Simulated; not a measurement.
Values are calculated unless marked as measured or tabulated.
Species: Fr4+. Configuration: [Hg] 6p3 (the NIST ground configuration). Code: a radial shooting solver on a logarithmic mesh with Libxc functionals. Model: Dirac Kohn-Sham, LDA (Slater exchange, Perdew-Wang correlation), spin-unpolarised, spherical densities, point nucleus; open shells fill j = l - 1/2 first.

X-ray form factor f0, the Fourier transform of the density (f0(0) = 83):

sin(theta)/lambda (1/angstrom)  f0 (electrons)
0.05                                    82.217
0.1                                     80.020
0.15                                    76.799
0.2                                     73.023
0.25                                    69.089
0.3                                     65.256
0.4                                     58.301
0.5                                     52.345
0.6                                     47.241
0.8                                     39.091
1                                       32.897
1.25                                    26.816
1.5                                     22.133
2                                       16.401

The run behind this took 0.16 s (wall time) on one thread (processor not recorded).
